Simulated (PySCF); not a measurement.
Br3Ga, charge +1, doublet, at a GFN2-xTB geometry (such geometries of metal compounds can be far from the true shape) (a state made from the parent by changing its charge; the spin is typed, not shown lowest). Base run: HF/3-21G (PySCF).

The PySCF input:
```python
from pyscf import gto, scf

mol = gto.M(
    atom='''
Ga    0.00000000    0.00000000   -0.00000000
Br    2.23134831   -0.34155522   -0.68288190
Br   -0.79598335   -1.01028512    1.97677450
Br   -1.43536497    1.35184034   -1.29389260
''',
    basis='3-21g',
    charge=1,
    spin=1,
    verbose=4,
)

mf = scf.UHF(mol)
mf.kernel()
mf.analyze()
```

Each row names what was changed in the base input (with any setting that the change needs).

```
change                                                           ΔE vs base (eV)  <S^2>  SCF cycles
---------------------------------------------------------------  ---------------  -----  ----------
base                                                                        0.00  0.771          10
reference = restricted open-shell                                           0.11  0.750           8
charge = 0; multiplicity = 1                                              -11.13  0.000           7
charge = 3; multiplicity = 2                                               36.73  0.755          49
charge = 2; multiplicity = 3                                                 ___    ___          18
charge = 1; multiplicity = 6; reference = restricted open-shell            10.04  8.750           8
charge = 2; multiplicity = 1                                                 ___  0.000           8
charge = 2; multiplicity = 3; reference = restricted open-shell            14.57  2.000          20
charge = 1; multiplicity = 4; reference = restricted open-shell             2.95  3.750          22
charge = 1; multiplicity = 6                                                9.81  8.780           9
charge = 1; multiplicity = 4                                                 ___    ___          18
```

Question: What belongs in the gaps?

Answer: 
- charge = 2; multiplicity = 3, ΔE vs base (eV): 13.91
- charge = 2; multiplicity = 3, <S^2>: 2.007
- charge = 2; multiplicity = 1, ΔE vs base (eV): 17.48
- charge = 1; multiplicity = 4, ΔE vs base (eV): 2.87
- charge = 1; multiplicity = 4, <S^2>: 3.763

Open shells are given as the SCF converged; they aren't shown to be the lowest states, and a large step between rows can be another state.

All states are at the same geometry, so the differences are vertical. Another spin state of an ion may lie lower. Anions depend strongly on diffuse functions, and one that lies above the neutral species isn't bound at this level. A row whose <S^2> is well above S(S+1) is a mixture of spin states.
